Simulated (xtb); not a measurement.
The xtb input:
```
$ xtb mol.xyz --gfn 2 --uhf 1 --opt vtight --json

# file mol.xyz
4

I      2.22777338    -0.92536304    -0.18055349
Ge    -0.00963523     0.02832759     0.69519341
I     -1.93187233    -1.45137832    -0.23665765
I     -0.31175483     2.38200408    -0.25537115
```

**Question.** Give the total energy at the end of the optimisation at the level GFN2-xTB (xtb 6.7.1).

**Answer.** -13.5196 Eh

**Question.** What is the computed dipole moment (GFN2-xTB)?

**Answer.** 4.32 D
